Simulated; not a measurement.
Reactions of `Cc1cccc(O)c1C`.

Gas-phase electronic energies from the program, PBE0-D4/def2-TZVP geometries. CBS: MP2 limit from def2 TZ/QZ plus the TZ coupled-cluster correction, frozen cores. This one scheme is used for every species, atoms too. For atomizations the MP2-based limit and the directly extrapolated one differ by several kJ/mol either way, and by 10 to 25 for some Ge, Se and Sn compounds, so smaller differences from it don't rank the levels. DFT in def2-TZVPP. B3LYP here is the variant with VWN-RPA as its local correlation; programs differ in this. No spin–orbit coupling; open shells (•) take unrestricted orbitals. Spin–orbit coupling would lower the free atoms: a little for C, O. One conformer a species, not always the lowest.

```csv
reaction,ωB97X-V (kJ/mol),B3LYP-D4 (kJ/mol),B2PLYP (kJ/mol),CCSD(T)/CBS(def2) (kJ/mol)
`Cc1cccc(O)c1C` + H₂ → `Cc1ccccc1O` + CH₄,-65,-67,-72,-63
`Cc1cccc(O)c1C` + `N[SiH](O)Cl` → `CO[SiH](N)Cl` + `Cc1ccccc1O`,56,53,55,63
`Cc1cccc(O)c1C` → 8 C• + 10 H• + O•,8640,8652,8569,8619
`Cc1cccc(O)c1C` → `CCOc1ccccc1`,43,42,41,48
`Cc1cccc(O)c1C` + H₂O → `Cc1cccc(O)c1O` + CH₄,6,5,6,19
`Cc1cccc(O)c1C` → `[CH2]` (triplet) + `Cc1ccccc1O`,450,431,427,440
`Cc1cccc(O)c1C` → `[CH2]` (triplet) + `Cc1cccc(O)c1`,452,433,429,443
`Cc1cccc(O)c1C` + `O[SiH2]N[SiH](O)F` → `CN([SiH2]O)[SiH](O)F` + `Cc1cccc(O)c1`,47,45,49,52
`Cc1cccc(O)c1C` + H₂ → `Cc1ccccc1C` + H₂O,-76,-78,-84,-88
`Cc1cccc(O)c1C` + H₂ → `Cc1cccc(O)c1` + CH₄,-63,-65,-71,-60
```

Largest T1 diagnostic: 0.011, for `O[SiH2]N[SiH](O)F`.

Wall times of runs on species here (2 to 19 atoms): PBE0-D4/def2-TZVPP single point (14 runs), 0.05 to 14 s each on 2 to 4 threads, plus one NVIDIA H100 GPU for 8 of the runs; PBE0-D4/def2-TZVP vibrational analysis (8 runs), 0.15 s to 3.3 min each on 2 to 4 threads, plus one NVIDIA H100 GPU for 2 of the runs. They ran on AMD EPYC 7R13 or Arm Neoverse V1 (where recorded). Some hosts and some GPUs were shared, and the program was a development build.
